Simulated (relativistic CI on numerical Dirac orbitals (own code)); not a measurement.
# Radial parameters of Rn XXXV

Calculated at this level of theory: Dirac-Coulomb-Breit CI, KLI orbitals optimised for each configuration, a model potential for QED, unscaled Slater integrals (own radial code, finite nucleus).

Slater integrals F^k, G^k are unscaled and averaged over j, outside the closed core [Ar] 3d10 4p6 4d10; ζ comes from projecting the Hamiltonian with its Breit term on Σ l·s of the shell.

- 4s²4f⁶: F^2(4f,4f) = 299420, F^4(4f,4f) = 195330, F^6(4f,4f) = 142890, ζ(4f) = 20250 cm⁻¹; <r>(4f) = 0.3509, <r^2>(4f) = 0.1409 (bohr units).
- 4s²4f⁵5s: F^2(4f,4f) = 301970, F^4(4f,4f) = 197090, F^6(4f,4f) = 144220, ζ(4f) = 20646, G^3(4f,5s) = 40378 cm⁻¹; <r>(4f) = 0.3484, <r^2>(4f) = 0.1388, <r>(5s) = 0.6305, <r^2>(5s) = 0.4433 (bohr units).
- 4s²4f⁵5p: F^2(4f,4f) = 302140, F^4(4f,4f) = 197220, F^6(4f,4f) = 144310, ζ(4f) = 20689, F^2(4f,5p) = 122060, G^2(4f,5p) = 35598, G^4(4f,5p) = 34225, ζ(5p) = 330790 cm⁻¹; <r>(4f) = 0.3482, <r^2>(4f) = 0.1387, <r>(5p) = 0.6669, <r^2>(5p) = 0.498 (bohr units).

Averages of the first 5 configurations, taken without configuration mixing, which lowers the lowest level and can move excited configurations by several eV; other configurations of the list can lie among them:

```json
{"Configuration": "4s²4f⁶", "Parity": "even", "States": "3003", "Average energy above the lowest level (eV)": "43.1"}
{"Configuration": "4s²4f⁵5s", "Parity": "odd", "States": "4004", "Average energy above the lowest level (eV)": "268.7"}
{"Configuration": "4s²4f⁵5p", "Parity": "even", "States": "12012", "Average energy above the lowest level (eV)": "371.3"}
{"Configuration": "4s4f⁷", "Parity": "odd", "States": "6864", "Average energy above the lowest level (eV)": "920.2"}
{"Configuration": "4s²4f⁵6s", "Parity": "odd", "States": "4004", "Average energy above the lowest level (eV)": "702.2"}
```

The calculation behind this needed 2.4 s (wall time) on one thread (processor not recorded).
